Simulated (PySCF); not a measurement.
Someone meant to run PySCF with MP2/6-31G on CCl$_{2}$F, charge +1, singlet, geometry from GFN2-xTB (a state made from the parent by changing its charge).

Here is a job for PySCF.
```python
from pyscf import gto, scf, mp

mol = gto.Mole()
mol.atom = '''
    F    -0.043466    1.567312   -0.012402
    C    -0.007588    0.273610   -0.002165
    Cl    1.473223   -0.422390    0.037757
    Cl   -1.447533   -0.503931   -0.030427
'''
mol.basis = '6-31g'
mol.charge = 1
mol.spin = 0
mol.verbose = 5
mol.build()

mf = scf.RHF(mol)
mf.max_cycle = 2
mf.kernel()

pt = mp.MP2(mf)
pt.kernel()
print('E(MP2) = %.10f' % pt.e_tot)
```

It wrote (shortened):

```
 -1.06435773e+01 -1.06432694e+01 -8.10615924e+00 -8.10599929e+00
 -8.10274728e+00 -8.10273847e+00 -8.10273009e+00 -8.10271894e+00
 -1.91075855e+00 -1.39150969e+00 -1.19692071e+00 -9.06004577e-01
 -7.36475547e-01 -7.23555383e-01 -7.07400974e-01 -5.33937295e-01
 -5.09360764e-01 -4.80127266e-01 -4.45914723e-01 -4.17874263e-01
  1.52196158e-02  9.25160066e-02  2.80233509e-01  2.97193229e-01
  4.80680337e-01  5.57122525e-01  5.80642559e-01  5.92390666e-01
  5.98026787e-01  6.39394107e-01  6.46967986e-01  7.47827139e-01
  8.31429681e-01  8.36354791e-01  1.02122715e+00  1.15231633e+00
  1.47645547e+00  1.48943153e+00  1.68229008e+00  2.32723098e+00]
E1 = -1848.8722648624594  E2 = 588.3223619542797  Ecoul = 658.2476896024684  Exc = -69.92532764818873
cycle= 1 E= -1055.4777501271  delta_E= 1.62  |g|= 0.91  |ddm|= 2.26
  HOMO = -0.792695697273655  LUMO = -0.462924406577736  gap/eV = 8.97353
  mo_energy =
[-105.21135097 -105.211335    -26.63546526  -12.4663532   -10.95540196
  -10.95536884   -8.42453339   -8.42452411   -8.41724818   -8.41724167
   -8.41668589   -8.41667822   -2.12531134   -1.73378058   -1.60124593
   -1.25715136   -1.12939534   -1.11605695   -1.11000509   -0.95053197
   -0.9011473    -0.84472344   -0.80335821   -0.7926957    -0.46292441
   -0.25554252   -0.15972932   -0.12466122    0.13880004    0.22552175
    0.28113843    0.30592573    0.36546017    0.3659008     0.37370908
    0.37590569    0.38336011    0.46408812    0.55458434    0.64693014
    1.22707737    1.29387738    1.41937348    1.96076671]
E1 = -1853.5972459944824  E2 = 592.8877467701699  Ecoul = 662.7531898964719  Exc = -69.86544312630201
cycle= 2 E= -1055.63734644324  delta_E= -0.16  |g|= 0.69  |ddm|=  1.8
SCF not converged.
SCF energy = -1055.63734644324

******** <class 'pyscf.mp.mp2.RMP2'> ********
nocc = 24, nmo = 44
E1 = -1853.5972459944824  E2 = 592.8877467701699  Ecoul = 662.7531898964719  Exc = -69.86544312630201
transform (ia|jb) incore
Init E(MP2) = -0.351046581007247
cycle = 1  E_corr(MP2) = -0.353008640543633  dE = -0.00196205954  norm(t2) = 0.030259
cycle = 2  E_corr(MP2) = -0.355941347980957  dE = -0.00293270744  norm(t2) = 0.00591532
cycle = 3  E_corr(MP2) = -0.356001095776194  dE = -5.97477952e-05  norm(t2) = 0.00123311
cycle = 4  E_corr(MP2) = -0.356100823551392  dE = -9.97277752e-05  norm(t2) = 0.000290109
cycle = 5  E_corr(MP2) = -0.356103089516282  dE = -2.26596489e-06  norm(t2) = 2.18735e-05
cycle = 6  E_corr(MP2) = -0.356102446318439  dE = 6.43197843e-07  norm(t2) = 3.80531e-06
cycle = 7  E_corr(MP2) = -0.356102415096564  dE = 3.12218749e-08  norm(t2) = 4.72753e-07
E(RMP2) = -1055.99344885833  E_corr = -0.356102415096564
E(SCS-RMP2) = -1055.97936108898  E_corr = -0.342014645747348
E_corr(same-spin) = -0.0984325988867635
E_corr(oppo-spin) = -0.2576698162098
E(MP2) = -1055.9934488583
```

Diagnose this run.

The correlated step ran on an unconverged SCF. The run doesn't converge: `SCF not converged.`. Mend: converge the SCF first.
```diff
 mf = scf.RHF(mol)
-mf.max_cycle = 2
 mf.kernel()
```
The mended run converges to -1056.07133 Eh.
